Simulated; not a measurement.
Reactions of `N[Si](N)(Cl)Cl`.

Isolated molecules relaxed with PBE0-D4/def2-TZVP; ΔE leaves out vibrations. CCSD(T)/CBS adds triple-zeta CCSD(T) − MP2 to the extrapolated MP2 energy (def2 sets, frozen cores). This one scheme is used for every species. Functionals use def2-TZVPP. B3LYP here is the variant with VWN-RPA as its local correlation; programs differ in this. Elements past krypton have def2 core potentials. For In, Se outer-core shells are correlated without core-valence functions, which leaves a few kJ/mol of doubt a bond. Scalar relativity is left out up to krypton. Each species was taken in one conformer, which may not be the lowest.

| reaction | MP2/CBS(def2) (kcal/mol) | B3LYP-D4 (kcal/mol) |
| --- | --- | --- |
| `N[Si](N)(Cl)Cl` + `C[CH2][InH][NH2]` → `N[SiH](N)Cl` + `C[CH2][In]([NH2])[Cl]` | -7.0 | -6.3 |
| `N[Si](N)(Cl)Cl` + `F[SiH]([SiH3])[SiH3]` → `N[Si](F)(Cl)Cl` + `N[SiH]([SiH3])[SiH3]` | 1.5 | 1.8 |
| `N[Si](N)(Cl)Cl` + `N[SiH](F)[Si](N)(Cl)Cl` → `N[Si](Cl)(Cl)[Si](N)(Cl)Cl` + `N[SiH](N)F` | -0.5 | 0.0 |
| `N[Si](N)(Cl)Cl` + `N[SiH2]C[SeH]` → `N[SiH2][Si](N)(Cl)Cl` + `NC[SeH]` | 43.1 | 37.8 |
| `N[Si](N)(Cl)Cl` + `N[SiH2]F` → `N[SiH](F)[Si](N)(Cl)Cl` + NH₃ | 21.3 | 18.0 |
| `N[Si](N)(Cl)Cl` + `CB(F)[SiH2]O` → `N[Si](F)(Cl)Cl` + `CB(N)[SiH2]O` | -17.1 | -16.0 |
| `N[Si](N)(Cl)Cl` + `CC` → `CC[Si](N)(N)Cl` + HCl | 26.5 | 26.1 |
| `N[Si](N)(Cl)Cl` + `C[CH2][Al]([F])[SiH3]` → `CC[Si](N)(N)Cl` + `[F][Al]([SiH3])[Cl]` | -17.5 | -16.9 |
| `N[Si](N)(Cl)Cl` + `O[Si]1(F)C=N1` → `N[Si](O)(Cl)Cl` + `N[Si]1(F)C=N1` | -0.7 | -0.8 |
| `N[Si](N)(Cl)Cl` + `NB[SiH2]N` → `N[SiH2][Si](N)(Cl)Cl` + `NBN` | -9.2 | -11.1 |

Task: Give the CCSD(T)/CBS values in the same order. (Best estimate.)

Result: The calculation gave: -7.1, 1.5, -0.1, 40.5, 19.8, -16.7, 25.5, -17.6, -0.7, -8.8 kcal/mol.

Largest T1 diagnostic: 0.014, for `C[CH2][InH][NH2]`.

Wall times of runs on species here (2 to 15 atoms): PBE0-D4/def2-TZVPP single point (27 runs), 0.2 to 23 s each on 2 to 4 threads, plus one NVIDIA H100 GPU for 5 of the runs; PBE0-D4/def2-TZVP vibrational analysis (17 runs), 1.5 s to 4.5 min each on 2 to 4 threads. They ran on various AMD EPYC, Arm Neoverse and Intel Xeon processors (where recorded). Some hosts and some GPUs were shared, and the program was a development build.
